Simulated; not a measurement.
Reactions of CH₅AlOS₂, SMILES `C[O][Al]([SH])[SH]`.

Computed with an electronic-structure code on PBE0-D4/def2-TZVP structures; ΔE is electronic, products minus reactants. CCSD(T)/CBS adds triple-zeta CCSD(T) − MP2 to the extrapolated MP2 energy (def2 sets, frozen cores). This one scheme is used for every species. For Br, Ga outer-core shells are correlated without core-valence functions, which leaves a few kJ/mol of doubt a bond. Scalar relativity is left out up to krypton. One conformer a species, not always the lowest.

(1) Order these by ΔE at CCSD(T)/CBS, lowest first. (Best estimate.)
A. `C[O][Al]([SH])[SH]` + `[NH2][AlH][OH]` → `[OH][Al]([SH])[SH]` + `C[O][AlH][NH2]`
B. `C[O][Al]([SH])[SH]` + `[F][Ga]([F])[Br]` → `[SH][Al]([SH])[Br]` + `C[O][Ga]([F])[F]`
C. `C[O][Al]([SH])[SH]` + `COB(O)Br` → `COB(Br)OC` + `[OH][Al]([SH])[SH]`
D. `C[O][Al]([SH])[SH]` + trichlorosilane → `[SH][Al]([SH])[Cl]` + `CO[SiH](Cl)Cl`
E. `C[O][Al]([SH])[SH]` + `SB(S)S` → `[SH][Al]([SH])[SH]` + `COB(S)S`

Largest T1 diagnostic: 0.014, for `C[O][Ga]([F])[F]`.

Results:

(1) D (-51.4 kJ/mol), E (-38.0 kJ/mol), C (-6.8 kJ/mol), A (+4.0 kJ/mol), B (+39.0 kJ/mol).

Wall times of runs on species here: PBE0-D4/def2-TZVP vibrational analysis (12 runs), 22 s to 5.2 min each. They ran on 2 to 4 threads of various Arm Neoverse and Intel Xeon processors (where recorded), plus one NVIDIA H100 GPU for one of the runs. Some shared hosts and GPUs; development build.
